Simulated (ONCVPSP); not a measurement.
**Transferability test, ONCV potential for Th (Z = 90)**

* Element: Th (Z = 90)
* Generator: ONCVPSP 4.0.1
* Type: optimised norm-conserving Vanderbilt (ONCV)
* Functional: PBEsol
* Relativity: scalar-relativistic
* Frozen core: [Xe] 4f14 5d10
* Valence charge: 12
* Reference configuration: 6s2 6p6 6d2 7s2
* Partial waves: 6s+7s: rc 2.85 bohr, ncon 4, nbas 8, qcut 4.3 1/bohr, 3 projectors, debl 0.5 Ha; 6p: rc 3.00 bohr, ncon 3, nbas 6, qcut 3.5 1/bohr, 2 projectors, debl 3.7 Ha; 6d: rc 4.00 bohr, ncon 4, nbas 9, qcut 3.7 1/bohr, 2 projectors, debl 3.4 Ha; f scattering state at 0.36 Ha: rc 4.05 bohr, ncon 4, nbas 7, qcut 3 1/bohr, 2 projectors, debl 0.7 Ha
* Local potential: polynomial inside 2.70 bohr (lpopt 5, dvloc0 2 Ha)
* Core correction: Teter function fitted to the true core (icmod 2), fcfact 0.45

In the f channel the program set the typed energies aside and used -0.141, 0.559 Ha.

Energies are relative to the spin-unpolarised reference configuration 6s2 6p6 6d2 7s2; without spin polarisation the order of configurations can differ from experiment.

(1) Give the all-electron excitation energy and the error of the potential for: 6s2 6p6 6d2 7s1; 6s2 6p6 6d2 7s0; 6s2 6p6 6d1 7s0; 6s2 6p5 6d2 7s2.

Levels in the configuration 6s2 6p6 6d1 7s0:

```csv
level,all-electron (eV),pseudo (eV)
6s,-68.266,-68.337
6p,-45.267,-45.290
6d,-22.857,-22.833
```

Results:

(1)

| valence configuration | charge | ΔE all-electron (eV) | error AE − PS (meV) |
| --- | --- | --- | --- |
| 6s2 6p6 6d2 7s1 | +1 | 6.931 | -6.7 |
| 6s2 6p6 6d2 7s0 | +2 | 19.134 | -32 |
| 6s2 6p6 6d1 7s0 | +3 | 37.945 | -28 |
| 6s2 6p5 6d2 7s2 | +1 | 27.656 | -104 |

Timing: the ONCVPSP run behind this took 5.7 s of wall time on one thread (processor not recorded).
